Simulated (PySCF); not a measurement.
**Bonding in Cu(hfac)(C2H4)**

Compound: Cu(hfac)(C2H4), C₇H₅CuF₆O₂ (singlet state).
Z-matrix (Å and degrees, PBE0-D3(BJ)/def2-SVP geometry), rows numbered from 1:
```
Cu
O   1  1.9554
C   2  1.2531  1  122.79
C   3  1.5366  2  113.21  1   179.01
F   4  1.3280  3  110.35  2    49.30
F   4  1.3325  3  109.51  2   -69.66
F   4  1.3323  3  112.75  2   170.24
C   3  1.3992  2  128.52  1     0.74
C   8  1.4035  3  122.55  2     2.18
C   9  1.5404  8  116.14  3   175.93
F  10  1.3215  9  111.38  8   169.92
F  10  1.3344  9  110.93  8    49.04
F  10  1.3353  9  109.97  8   -69.94
O   9  1.2493  8  128.47  3    -2.35
H   8  1.0883  3  118.74  2  -179.13
C   1  2.0139  2  112.84  3   176.83
C  16  1.3799  1   70.01  2  -179.60
H  16  1.0952  1  106.28 17   117.97
H  16  1.0951  1  106.41 17  -117.96
H  17  1.0952  1  106.47 16   117.93
H  17  1.0953  1  106.35 16  -117.96
```

Bond orders from the PBE0/pcSseg-1 (pcSseg-2 on Cu) density (PySCF). Geometry: PBE0-D3(BJ)/def2-SVP; no solvent, vibrations or thermal averaging.

(1) Give the Mayer order of every bond, beside its length.

Results:

(1) 
```tsv
bond	length (Å)	Mayer order
Cu1–O2	1.955	0.286
Cu1–O14	1.961	0.284
Cu1–C16	2.014	0.569
Cu1–C17	2.015	0.568
O2–C3	1.253	1.503
C3–C4	1.537	0.953
C3–C8	1.399	1.265
C4–F5	1.328	1.020
C4–F6	1.332	1.012
C4–F7	1.332	1.004
C8–C9	1.403	1.232
C8–H15	1.088	0.942
C9–C10	1.540	0.978
C9–O14	1.249	1.527
C10–F11	1.322	1.033
C10–F12	1.334	0.995
C10–F13	1.335	0.997
C16–C17	1.380	1.502
C16–H18	1.095	0.930
C16–H19	1.095	0.930
C17–H20	1.095	0.930
C17–H21	1.095	0.930
```

Bonds between the same two heavy elements. Cu–O: all 2 within 0.02 of one another (0.284 to 0.286). C–Cu: all 2 within 0.02 of one another (0.568 to 0.569). C–O: lowest O2–C3 (1.503, 1.253 Å), highest C9–O14 (1.527, 1.249 Å). C–C: lowest C3–C4 (0.953, 1.537 Å), highest C16–C17 (1.502, 1.380 Å); in 1 of the 10 pairs the longer bond (by over 0.003 Å) has the higher order (by 0.02 or more). C–F: lowest C10–F12 and C10–F13 (0.995, 1.334 Å), highest C10–F11 (1.033, 1.322 Å). Bonds named together lie within 0.004.

Q: Sum the orders of all bonds at each heavy atom with more than one neighbour.

A: Cu1 1.707, O2 1.789, C3 3.721, C4 3.989, C8 3.439, C9 3.737, C10 4.003, O14 1.811, C16 3.931, C17 3.930. Orders between atoms that aren't bonded are not in these sums.

The Mayer order sums products of elements of PS (density times overlap matrix) between the two atoms' basis functions, so it depends on the basis set.

Time and hardware: the PBE0/pcSseg-1 Cu:pcSseg-2 NMR shielding run behind this (21 atoms in its input) took 99 s of wall time on 2 threads of Intel Xeon 6975P-C, with a peak memory of 3.4 GiB. The host was shared with other jobs.
